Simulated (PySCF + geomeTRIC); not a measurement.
The numbers are results of PBE0-D4/def2-TZVP (PySCF + geomeTRIC), not measurements. In this run the bonds changed from the drawn structure C=C1[SiH]=[SiH]1. fastk is a local helper that only speeds up exchange builds. No frequencies were computed at this level; a stability line speaks of the orbitals, not of the geometry.

```python
import json, numpy as np
from pyscf import gto, dft
from fastk import lowrank_exchange
atoms = """
C      1.432735    -0.404721     0.154372
C      0.196620    -0.071963    -0.233368
Si    -0.426188     1.494556    -0.627250
Si    -1.177303    -1.100579    -0.459854
H      1.712068    -1.431382     0.383094
H      2.223161     0.334478     0.269198
H     -1.564288     2.027985     0.164140
H     -2.396805    -0.848373     0.349668
"""
def scf(charge, spin, dm0=None):
    mol = gto.M(atom=atoms, basis='def2-tzvp', ecp={}, charge=charge, spin=spin, verbose=3, max_memory=3780)
    mf = dft.KS(mol, xc='pbe0').density_fit(auxbasis="def2-universal-jkfit")
    mf.disp = 'd4'
    mf.grids.level = 3
    mf.conv_tol = 1e-8
    mf.max_cycle = 60
    mf.kernel(dm0)
    if not mf.converged:
        mf = mf.newton().run(mf.mo_coeff, mf.mo_occ).undo_soscf()
    return mf
mf = scf(0, 0)
from pyscf.geomopt.geometric_solver import kernel as optimize
path = []
done, mol = optimize(mf, maxsteps=80, assert_convergence=False, callback=lambda env: path.append((env["energy"], bool(env["g_scanner"].converged))))
res = dict(converged=bool(done and path[-1][1]), energy=path[-1][0], path=[e for e, c in path], xyz=mol.atom_coords(unit="Angstrom").tolist(), nao=mol.nao)
json.dump(res, open("result.json", "w"))
```

Output:

```
converged SCF energy = -657.079282766934
Geometry optimization cycle 1
converged SCF energy = -657.079282751114
cycle 1: E = -657.079282751  dE = -657.079  norm(grad) = 0.126912
Geometry optimization cycle 2
converged SCF energy = -657.100775508962
cycle 2: E = -657.100775509  dE = -0.0214928  norm(grad) = 0.117531
Geometry optimization cycle 3
converged SCF energy = -657.122261736813
cycle 3: E = -657.122261737  dE = -0.0214862  norm(grad) = 0.0915846
Geometry optimization cycle 4
converged SCF energy = -657.130587176331
cycle 4: E = -657.130587176  dE = -0.00832544  norm(grad) = 0.129017
Geometry optimization cycle 5
converged SCF energy = -657.146048539942
cycle 5: E = -657.14604854  dE = -0.0154614  norm(grad) = 0.0722864
Geometry optimization cycle 6
converged SCF energy = -657.154610292755
cycle 6: E = -657.154610293  dE = -0.00856175  norm(grad) = 0.0557086
Geometry optimization cycle 7
converged SCF energy = -657.160895046717
cycle 7: E = -657.160895047  dE = -0.00628475  norm(grad) = 0.0488484
Geometry optimization cycle 8
converged SCF energy = -657.165665883065
cycle 8: E = -657.165665883  dE = -0.00477084  norm(grad) = 0.0287462
Geometry optimization cycle 9
converged SCF energy = -657.170596174554
cycle 9: E = -657.170596175  dE = -0.00493029  norm(grad) = 0.0358413
Geometry optimization cycle 10
converged SCF energy = -657.174930595439
cycle 10: E = -657.174930595  dE = -0.00433442  norm(grad) = 0.0326877
Geometry optimization cycle 11
converged SCF energy = -657.175350737814
cycle 11: E = -657.175350738  dE = -0.000420142  norm(grad) = 0.0456817
Geometry optimization cycle 12
converged SCF energy = -657.178103479904
cycle 12: E = -657.17810348  dE = -0.00275274  norm(grad) = 0.0340892
Geometry optimization cycle 13
converged SCF energy = -657.180489115405
cycle 13: E = -657.180489115  dE = -0.00238564  norm(grad) = 0.0143078
Geometry optimization cycle 14
converged SCF energy = -657.181775976562
cycle 14: E = -657.181775977  dE = -0.00128686  norm(grad) = 0.00988308
Geometry optimization cycle 15
converged SCF energy = -657.182080988343
cycle 15: E = -657.182080988  dE = -0.000305012  norm(grad) = 0.00573305
Geometry optimization cycle 16
converged SCF energy = -657.182161798091
cycle 16: E = -657.182161798  dE = -8.08097e-05  norm(grad) = 0.00308266
Geometry optimization cycle 17
converged SCF energy = -657.182194305493
cycle 17: E = -657.182194305  dE = -3.25074e-05  norm(grad) = 0.00114632
Geometry optimization cycle 18
converged SCF energy = -657.182211088741
cycle 18: E = -657.182211089  dE = -1.67832e-05  norm(grad) = 0.00130311
Geometry optimization cycle 19
converged SCF energy = -657.182229635783
cycle 19: E = -657.182229636  dE = -1.8547e-05  norm(grad) = 0.00139179
Geometry optimization cycle 20
converged SCF energy = -657.182236013797
cycle 20: E = -657.182236014  dE = -6.37801e-06  norm(grad) = 0.000920517
Geometry optimization cycle 21
converged SCF energy = -657.182238158692
cycle 21: E = -657.182238159  dE = -2.1449e-06  norm(grad) = 0.000464793
Geometry optimization cycle 22
converged SCF energy = -657.182238857378
cycle 22: E = -657.182238857  dE = -6.98686e-07  norm(grad) = 0.000216647
<class 'geometric.internal.Distance'> : 7
<class 'geometric.internal.Angle'> : 6
<class 'geometric.internal.OutOfPlane'> : 2
<class 'geometric.internal.Dihedral'> : 8
<class 'geometric.internal.TranslationX'> : 1
<class 'geometric.internal.TranslationY'> : 1
<class 'geometric.internal.TranslationZ'> : 1
<class 'geometric.internal.RotationA'> : 1
<class 'geometric.internal.RotationB'> : 1
<class 'geometric.internal.RotationC'> : 1
Step    0 : Gradient = 4.487e-02/1.031e-01 (rms/max) Energy = -657.0792827511
Step    1 : Displace = 9.976e-02/1.682e-01 (rms/max) Trust = 1.000e-01 (=) Grad = 4.155e-02/9.410e-02 (rms/max) E (change) = -657.1007755090 (-2.149e-02) Quality = 1.137
Step    2 : Displace = 1.439e-01/2.303e-01 (rms/max) Trust = 1.414e-01 (+) Grad = 3.238e-02/7.203e-02 (rms/max) E (change) = -657.1222617368 (-2.149e-02) Quality = 0.791
Step    3 : Displace = 2.114e-01/3.720e-01 (rms/max) Trust = 2.000e-01 (+) Grad = 4.561e-02/1.022e-01 (rms/max) E (change) = -657.1305871763 (-8.325e-03) Quality = 0.315
Step    4 : Displace = 2.059e-01/3.675e-01 (rms/max) Trust = 2.000e-01 (=) Grad = 2.556e-02/4.660e-02 (rms/max) E (change) = -657.1460485399 (-1.546e-02) Quality = 0.540
Step    5 : Displace = 1.118e-01/1.950e-01 (rms/max) Trust = 2.000e-01 (=) Grad = 1.970e-02/3.796e-02 (rms/max) E (change) = -657.1546102928 (-8.562e-03) Quality = 1.332
Step    6 : Displace = 1.089e-01/1.705e-01 (rms/max) Trust = 2.828e-01 (+) Grad = 1.727e-02/3.283e-02 (rms/max) E (change) = -657.1608950467 (-6.285e-03) Quality = 1.088
Step    7 : Displace = 6.953e-02/1.266e-01 (rms/max) Trust = 3.000e-01 (+) Grad = 1.016e-02/2.274e-02 (rms/max) E (change) = -657.1656658831 (-4.771e-03) Quality = 1.462
Step    8 : Displace = 1.390e-01/2.977e-01 (rms/max) Trust = 3.000e-01 (=) Grad = 1.267e-02/2.504e-02 (rms/max) E (change) = -657.1705961746 (-4.930e-03) Quality = 1.004
Step    9 : Displace = 9.704e-02/1.687e-01 (rms/max) Trust = 3.000e-01 (=) Grad = 1.156e-02/1.908e-02 (rms/max) E (change) = -657.1749305954 (-4.334e-03) Quality = 1.570
Step   10 : Displace = 1.727e-01/2.689e-01 (rms/max) Trust = 3.000e-01 (=) Grad = 1.615e-02/2.551e-02 (rms/max) E (change) = -657.1753507378 (-4.201e-04) Quality = 0.094
Step   11 : Displace = 8.981e-02/2.156e-01 (rms/max) Trust = 8.637e-02 (-) Grad = 1.205e-02/2.386e-02 (rms/max) E (change) = -657.1781034799 (-2.753e-03) Quality = 0.312
Step   12 : Displace = 8.779e-02/1.460e-01 (rms/max) Trust = 8.637e-02 (=) Grad = 5.059e-03/8.893e-03 (rms/max) E (change) = -657.1804891154 (-2.386e-03) Quality = 0.765
Step   13 : Displace = 5.099e-02/1.065e-01 (rms/max) Trust = 1.221e-01 (+) Grad = 3.494e-03/6.317e-03 (rms/max) E (change) = -657.1817759766 (-1.287e-03) Quality = 1.069
Step   14 : Displace = 2.872e-02/4.928e-02 (rms/max) Trust = 1.727e-01 (+) Grad = 2.027e-03/3.676e-03 (rms/max) E (change) = -657.1820809883 (-3.050e-04) Quality = 0.893
Step   15 : Displace = 1.012e-02/1.873e-02 (rms/max) Trust = 2.443e-01 (+) Grad = 1.090e-03/2.016e-03 (rms/max) E (change) = -657.1821617981 (-8.081e-05) Quality = 1.091
Step   16 : Displace = 6.599e-03/9.749e-03 (rms/max) Trust = 3.000e-01 (+) Grad = 4.053e-04/7.102e-04 (rms/max) E (change) = -657.1821943055 (-3.251e-05) Quality = 1.289
Step   17 : Displace = 6.814e-03/1.033e-02 (rms/max) Trust = 3.000e-01 (=) Grad = 4.607e-04/9.729e-04 (rms/max) E (change) = -657.1822110887 (-1.678e-05) Quality = 1.544
Step   18 : Displace = 1.227e-02/1.877e-02 (rms/max) Trust = 3.000e-01 (=) Grad = 4.921e-04/1.084e-03 (rms/max) E (change) = -657.1822296358 (-1.855e-05) Quality = 1.332
Step   19 : Displace = 6.877e-03/1.124e-02 (rms/max) Trust = 3.000e-01 (=) Grad = 3.255e-04/6.460e-04 (rms/max) E (change) = -657.1822360138 (-6.378e-06) Quality = 1.289
Step   20 : Displace = 2.004e-03/3.781e-03 (rms/max) Trust = 3.000e-01 (=) Grad = 1.643e-04/3.168e-04 (rms/max) E (change) = -657.1822381587 (-2.145e-06) Quality = 1.316
Step   21 : Displace = 7.271e-04/1.213e-03 (rms/max) Trust = 3.000e-01 (=) Grad = 7.660e-05/1.750e-04 (rms/max) E (change) = -657.1822388574 (-6.987e-07) Quality = 1.166
Converged! =D
```

Cost: about 5 core-minutes (a rough figure).
